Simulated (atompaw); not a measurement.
# Logarithmic derivatives: V (Z = 23), PAW (atompaw)

atompaw 4.2.0.5 input, output lines left out:

```
V 23
GGA-PBE scalarrelativistic loggrid 1500 logderivrange -2 5 176
4 4 3 0 0 0
4 1 0
3 2 3
0 0 0
c
c
c
v
c
c
v
v
2
3.00 2.20 2.50 2.60
y
2.5
n
y
0.59
n
y
2.1
n
custom rrkj vanderbiltortho sinc
3 0 ultrasoft
3.00
2.80
3.00
3.00
1.60
1.60
```

The phase is arctan(r·u′/u) with u = r·R(r), unwrapped; energies in Ry, scanned from -2 to 5 Ry. A pole is an energy at which the radial function vanishes at the test radius. The pseudo phase is shifted by a multiple of π to meet the all-electron one at the reference energy, and phase errors are pseudo minus all-electron; the curves can meet again beyond the range given. Levels narrower than the energy grid can be missing from the lists of poles.

| channel | radius (bohr) | reference energy (Ry) | poles, all-electron | poles, pseudo | unbroken range about the reference energy with phases within 0.05 rad | phase error 1 Ry above the reference energy (rad) |
| --- | --- | --- | --- | --- | --- | --- |
| s | 3.01 | -0.35 | 1.03 | 1.03, 4.52 | below 3.4 | -0.001 |
| p | 3.01 | -0.11 | 1.81 | 1.79, 4.65 | below 2.9 | -0.000 |
| d | 3.01 | -0.38 | -0.26, 3.14 | -0.26, 3.14 | below 4.9 | -0.002 |

Phases in the p channel:

```csv
E (Ry),all-electron,pseudo
-2.00,1.314,1.312
-1.52,1.267,1.266
-1.04,1.187,1.187
-0.56,1.016,1.016
-0.08,0.455,0.454
0.40,-0.853,-0.853
0.88,-1.329,-1.329
1.36,-1.489,-1.490
1.84,-1.576,-1.579
2.32,-1.641,-1.652
2.80,-1.705,-1.744
3.28,-1.788,-1.991
3.76,-1.942,-4.113
4.24,-2.406,-4.612
4.72,-3.786,-4.726
```

The atompaw run behind this needed 4.9 s of wall time on one thread (processor not recorded).
